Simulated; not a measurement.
## Ligand exchange: GaH(CH3)F + GeH2Cl2 → GaH2F + GeH(CH3)Cl2

Species: GaH(CH3)F, singlet; GeH2Cl2 (dichlorogermane) `[Cl][GeH2][Cl]`, singlet; GaH2F `[F][GaH2]`, singlet; GeH(CH3)Cl2, singlet. The partners trade CH3 for H: Ga–CH3 and Ge–H bonds give way to Ga–H and Ge–CH3.

Shapes, held fixed at every level: PBE0-D4/def2-TZVP. Programs: an electronic-structure code. Electronic energies: no zero-point or thermal term.

| level | kind | ΔE (kJ/mol) | less CCSD(T)/def2-TZVPP | core time (sum over the molecules) |
| --- | --- | --- | --- | --- |
| PBE-D4/def2-TZVPP | GGA | -5.6 | +2.3 | 20 s |
| r2SCAN-D4/def2-TZVPP | meta-GGA | -6.8 | +1.1 | 41 s |
| PBE0-D4/def2-TZVPP | global hybrid | -6.7 | +1.2 | 27 s |
| wB97X-V/def2-TZVPP | range-separated hybrid | -7.9 | 0.0 | 62 s |
| MP2/def2-SVP | perturbation theory | -5.9 | +2.0 | – |
| MP2/def2-TZVPP | perturbation theory | -9.1 | -1.2 | – |
| CCSD(T)/def2-TZVPP | coupled cluster or CI | -7.9 | 0.0 | 8.9 min |

The highest level, CCSD(T)/def2-TZVPP, gives ΔE = -7.9 kJ/mol; the levels span -9.1 to -5.6. The column of differences is taken from that level and isn't an error. No measured value is set beside it here. Relativity is left out for Ga, Ge unless named. Correlated rows may include outer-core shells of Ga, Ge, which these sets cover unevenly. Core time is wall time times threads, on shared x86 and Arm servers, and rough.

Time and hardware: 27 timed runs behind this (inputs of 4 to 8 atoms) took 0.8 to 40 s of wall time each (median 2.5 s), on 2 to 4 threads of AMD EPYC 9R45 (where recorded). Some hosts were shared with other jobs. The program was a development build.
